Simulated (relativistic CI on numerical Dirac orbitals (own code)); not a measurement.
## Sensitivity of the levels of Rf⁹⁰⁺ to α and to the nuclear radius

Method of calculation: Dirac-Coulomb-Breit CI, separate exchange-only KLI orbitals for each configuration, derivatives by finite differences, unscaled Slater integrals, QED left out (own radial code, finite nucleus).

Configuration list (outside the closed core [Ne]): 3s²3p², 3s²3p3d, 3s3p³, 3s²3d², 3p⁴, 3s3p²3d, 3p²3d², 3s3p3d². Levels of other configurations are missing.

With x = (α/α₀)² − 1 an excitation energy changes as ω = ω₀ + qx; K = 2q/ω₀ is the relative enhancement. Terms are leading LS components, so labels can repeat. The field-shift factor is F = δν/δ⟨r²⟩ for the transition from the lowest level.

Lowest level 3s²3p² ³P0.

| Level | ω₀ (cm⁻¹) | q (cm⁻¹) | F (GHz/fm²) |
| --- | --- | --- | --- |
| 3s²3p² ³P1 | 15874932 | 2.548e+07 | -27100 |
| 3s²3p² ¹D2 | 15976690 | 2.545e+07 | -27200 |
| 3s3p³ ³P°2 | 18436838 | 2.638e+07 | -151000 |
| 3s²3p3d ³F°2 | 18646962 | 2.575e+07 | -34900 |
| 3s²3p3d ³D°1 | 18672273 | 2.617e+07 | -108000 |
| 3s²3p3d ³D°1 | 19376772 | 2.617e+07 | -78500 |
| 3s3p²3d ³D1 | 21267492 | 2.671e+07 | -159000 |
| 3s3p²3d ³D2 | 21368617 | 2.674e+07 | -159000 |
| 3s²3p3d ³P°2 | 22027345 | 2.909e+07 | -27000 |
| 3s²3p3d ³F°3 | 22061993 | 2.91e+07 | -26200 |
| 3s3p²3d ³D3 | 24597705 | 3.005e+07 | -159000 |
| 3s3p²3d ³D2 | 24788046 | 3.013e+07 | -159000 |
| 3s²3p² ³P2 | 31971828 | 5.107e+07 | -55700 |

At this charge energies of transitions that change n are usually good to better than 1 %, and those within a shell (Δn = 0) to a few per cent.

Question: Which transition from the lowest level has the largest |K|?

Answer: 3s²3p² ³P1 at 15874932 cm⁻¹, K = 3.21.
